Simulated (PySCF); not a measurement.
Screening by computed properties: pick the candidate that meets the target.

Species are written as SMILES; each is one conformer at its optimised geometry, gas phase, non-relativistic unless stated; the electronic structure was computed with PySCF and density fitting.

Dipoles, sizes and rotational constants follow the conformer. The torsions of the flexible species, by atom-mapped SMILES:
- `[CH3:1][O:2][C@@H:3]([CH3:4])[C:5]#[N:6]`: C1–O2–C3–C4 172°
- `[CH3:1][NH:2][BH:3][AsH2:4]`: C1–N2–B3–As4 175°, H–As4–B3–N2 29°, H–As4–B3–N2 123°
- `[CH3:1][CH2:2][O:3][CH2:4][Se:5][CH3:6]`: C1–C2–O3–C4 73°, C2–O3–C4–Se5 165°, O3–C4–Se5–C6 -61°
- `[CH2:1]=[CH:2][C:3](=[O:4])[NH:5][CH3:6]`: C1–C2–C3–O4 0°, C2–C3–N5–C6 180°

The conformers of `C#C[C@H]1CCSSC1` aren't listed.

(1) Wanted: HOMO energy between -8.1 eV and -7.6 eV (CAM-B3LYP/def2-SVPD) and HOMO–LUMO gap below 8.7 eV (CAM-B3LYP/def2-SVPD), at PBE0-D3(BJ)/def2-SVP geometries. Which candidate meets both?
A. `C12C3C1C1C2C31`
B. `CO[C@@H](C)C#N`
C. `C#C[C@H]1CCSSC1`
D. `CCOC[Se]C`
E. `CNB[AsH2]`
F. `C#C[C@H]1C=CC1`

(2) Wanted: smallest rotational constant between 1.7 GHz and 2 GHz (PBE0-D3(BJ)/def2-SVP) and static isotropic polarisability below 70 au (CAM-B3LYP/def2-SVPD), at PBE0-D3(BJ)/def2-SVP geometries. Which candidate meets both?
A. `C#C[C@H]1C=CC1`
B. `N#C[C@H](C)OC`
C. `C(C(=O)NC)=C`
D. `CNB[AsH2]`

(3) Wanted: dipole moment below 2.5 D (CAM-B3LYP/def2-SVPD) and vertical ionisation energy above 9 eV (ΔSCF CAM-B3LYP/def2-SVPD), at PBE0-D3(BJ)/def2-SVP geometries. Which candidate meets both?
A. `CNB[AsH2]`
B. `C12C3C4C2C1C43`
C. `C#C[C@H]1C=CC1`
D. `CCOC[Se]C`

(4) Wanted: lowest triplet excitation (Tamm–Dancoff) below 6 eV (TDA CAM-B3LYP/def2-SVPD) and electronic spatial extent ⟨r²⟩ about the centre of nuclear charge below 600 bohr² (CAM-B3LYP/def2-SVPD), at PBE0-D3(BJ)/def2-SVP geometries. Which candidate meets both?
A. `CNB[AsH2]`
B. `C12C3C1C1C2C31`
C. `C=CC(=O)NC`
D. `C#C[C@H]1C=CC1`

Answers

(1) C. Computed values:
```
        species  HOMO energy  HOMO–LUMO gap
 CO[C@@H](C)C#N     -9.91 eV       10.89 eV
 C#C[C@H]1C=CC1     -8.71 eV        9.90 eV
      CNB[AsH2]     -8.15 eV        9.00 eV
 C12C3C1C1C2C31     -7.97 eV        9.69 eV
C#C[C@H]1CCSSC1     -7.78 eV        8.02 eV
      CCOC[Se]C     -7.44 eV        8.32 eV
```

(2) C. Computed values:
| species | smallest rotational constant | static isotropic polarisability |
| --- | --- | --- |
| CNB[AsH2] | 1.470 GHz | 71.1 au |
| C(C(=O)NC)=C | 1.857 GHz | 62.7 au |
| N#C[C@H](C)OC | 2.042 GHz | 57.3 au |
| C#C[C@H]1C=CC1 | 2.292 GHz | 66.5 au |

(3) C. Computed values:
```csv
species,dipole moment,vertical ionisation energy
C12C3C4C2C1C43,0.00 D,8.84 eV
C#C[C@H]1C=CC1,0.78 D,9.55 eV
CCOC[Se]C,2.32 D,8.37 eV
CNB[AsH2],2.64 D,9.10 eV
```

(4) D. Computed values:
| species | lowest triplet excitation (Tamm–Dancoff) | electronic spatial extent ⟨r²⟩ about the centre of nuclear charge |
| --- | --- | --- |
| C=CC(=O)NC | 3.93 eV | 663 bohr² |
| C#C[C@H]1C=CC1 | 4.27 eV | 565 bohr² |
| CNB[AsH2] | 5.02 eV | 783 bohr² |
| C12C3C1C1C2C31 | 6.44 eV | 362 bohr² |

Wall time of the runs: PBE0-D3(BJ)/def2-SVP geometry optimisation (4 runs, 11 to 13 atoms), 16 to 47 s each; TDDFT CAM-B3LYP/def2-SVPD (7 runs, 11 to 16 atoms), 27 s to 2.3 min each. They ran on one thread of Arm Neoverse V1 (where recorded). This isn't a like-for-like benchmark. Some hosts were shared with other jobs, which can slow a run.
